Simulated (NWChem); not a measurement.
C3H11FGaN; SMILES of its parts CN(C)C.[F][GaH2]

```xyz
17

Ga    -0.4717     1.0242     0.0000
H     -1.1578     1.2047     1.4064
H     -1.1578     1.2047    -1.4064
F      1.2575     1.5210     0.0000
C     -1.1548    -1.8720     0.0000
N      0.0488    -1.0422     0.0000
C      0.8559    -1.2667     1.2042
C      0.8559    -1.2667    -1.2042
H     -0.8996    -2.9471     0.0000
H     -1.7566    -1.6497    -0.8927
H     -1.7566    -1.6497     0.8927
H      1.6967    -0.5604     1.1965
H      1.2324    -2.3047     1.2400
H      0.2453    -1.0716     2.0965
H      1.2324    -2.3047    -1.2400
H      0.2453    -1.0716    -2.0965
H      1.6967    -0.5604    -1.1965
```
Atoms are numbered in this order, from 1.

Program: NWChem. The geometry was optimised at PBE0/def2-SVP. No frequency run checked for a minimum. Level SCAN/def2-SVP: energy and gradient on several grids; changes count from the extra-fine grid, which is no exact limit either.

```json
[
 {"grid": "xcoarse", "size of the energy change (μHa)": "3000", "largest change of a gradient component (μHa/bohr)": "9000", "time, medium = 1 (rough)": "about 1"},
 {"grid": "coarse", "size of the energy change (μHa)": "2000", "largest change of a gradient component (μHa/bohr)": "1000", "time, medium = 1 (rough)": "about 1"},
 {"grid": "medium", "size of the energy change (μHa)": "9000", "largest change of a gradient component (μHa/bohr)": "900", "time, medium = 1 (rough)": "about 1"},
 {"grid": "fine", "size of the energy change (μHa)": "3000", "largest change of a gradient component (μHa/bohr)": "200", "time, medium = 1 (rough)": "about 1"},
 {"grid": "xfine", "size of the energy change (μHa)": "< 10", "largest change of a gradient component (μHa/bohr)": "< 30", "time, medium = 1 (rough)": "3"}
]
```
